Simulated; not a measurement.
Md2+, 99 electrons, occupied as [Rn] 5f13.

All-electron calculation, scalar-relativistic Kohn-Sham, BLYP, spin-polarised, spherical densities, point nucleus; open shells are filled with parallel spins first (spin-orbit coupling, left out, can overturn this in heavy ions). Program: a radial shooting solver on a logarithmic mesh with Libxc functionals.

Energy parts (hartree):
part                       energy
total                 -35654.7217
kinetic                44096.3917
electron-nucleus      -92220.0078
Hartree                13031.4455
exchange-correlation    -562.5511

Orbitals (lengths in bohr, moments of r in powers of bohr; <r^-3> diverges for s and p1/2):
orbital,occ.,eigenvalue (hartree),<r^-3>,<r>
1s down,1,-5391.829,-,0.01176
1s up,1,-5391.829,-,0.01176
2s up,1,-1046.536,-,0.04938
2s down,1,-1046.536,-,0.04938
2p up,3,-834.6460,71590,0.04751
2p down,3,-834.6458,71590,0.04751
3s up,1,-272.1389,-,0.1278
3s down,1,-272.1335,-,0.1278
3p up,3,-214.6402,18030,0.1346
3p down,3,-214.6344,18030,0.1346
3d up,5,-172.3848,1817,0.1231
3d down,5,-172.3802,1817,0.1231
4s up,1,-73.26750,-,0.2743
4s down,1,-73.26400,-,0.2743
4p up,3,-54.59664,4978,0.3003
4p down,3,-54.59378,4978,0.3003
4d up,5,-38.49667,465.5,0.3102
4d down,5,-38.49345,465.4,0.3102
4f up,7,-22.31764,107.7,0.2995
4f down,7,-22.31248,107.6,0.2995
5s up,1,-17.28695,-,0.5551
5s down,1,-17.27110,-,0.5549
5p up,3,-11.28916,1297,0.6321
5p down,3,-11.26905,1298,0.6319
5d up,5,-5.75276,102.0,0.7295
5d down,5,-5.72998,102.1,0.7294
6s up,1,-2.83610,-,1.225
6s down,1,-2.81751,-,1.227
6p up,3,-1.47882,187.3,1.574
6p down,3,-1.46632,185.7,1.579
5f up,7,-0.75105,12.29,1.077
5f down,6,-0.73007,12.23,1.082

The highest occupied level is 5f down at -19.866 eV. For comparison, the ionisation energy in NIST's Atomic Spectra Database is 24.3 eV (semi-empirical). In exact Kohn-Sham theory the highest level is minus the ionisation energy, but local and semilocal functionals leave it too shallow, through self-interaction and a potential that decays too fast; potentials with the right tail come closer. The density falls to 0.001 e/bohr^3 at r = 3.48 bohr. Spin moment in Bohr magnetons: 1. Summed over all electrons, <r^2> = 52.11 bohr^2, which gives a Langevin (diamagnetic) susceptibility term of -41.3 x 10^-6 cm^3/mol.

Run time: the calculation behind this took 0.43 s of wall time on one thread (processor not recorded).
